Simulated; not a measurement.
Fr40+, configuration [Kr] 4d10 4f1 (the NIST ground configuration). All-electron calculation, non-relativistic Kohn-Sham, PBE, spin-polarised, spherical densities, point nucleus; open shells are filled with parallel spins first (spin-orbit coupling, left out, can overturn this in heavy ions); relativity is left out, which matters for an element this heavy. Program: a radial shooting solver on a logarithmic mesh with Libxc functionals.

Unscreened Slater integrals over Kohn-Sham orbitals (eV). They are taken over the spin-up orbitals.

F0(4f,4f): 76.055
F2(4f,4f): 40.867
F4(4f,4f): 26.824
F6(4f,4f): 19.678
F0(4f,4d): 71.761
F2(4f,4d): 35.755
F4(4f,4d): 23.188
G1(4f,4d): 35.807
G3(4f,4d): 24.983
G5(4f,4d): 18.443
F0(4f,4p): 70.437
F2(4f,4p): 35.084
G2(4f,4p): 26.246
G4(4f,4p): 19.611
F0(4f,4s): 70.075
G3(4f,4s): 21.865
F0(4d,4d): 69.343
F2(4d,4d): 35.494
F4(4d,4d): 24.181
F0(4d,4p): 68.148
F2(4d,4p): 34.992
G1(4d,4p): 42.602
G3(4d,4p): 27.535
F0(4d,4s): 67.788
G2(4d,4s): 32.528
F0(4p,4p): 67.239
F2(4p,4p): 35.217
F0(4p,4s): 66.903
G1(4p,4s): 45.144
F0(4s,4s): 66.614

Derived for the open shells (J is the average intra-shell exchange parameter used in DFT+U). 4f: F4/F2 = 0.656, F6/F2 = 0.482, J = (286 F2 + 195 F4 + 250 F6)/6435 = 3.394 eV.

The run behind this took 0.16 s of wall time on one thread (processor not recorded).
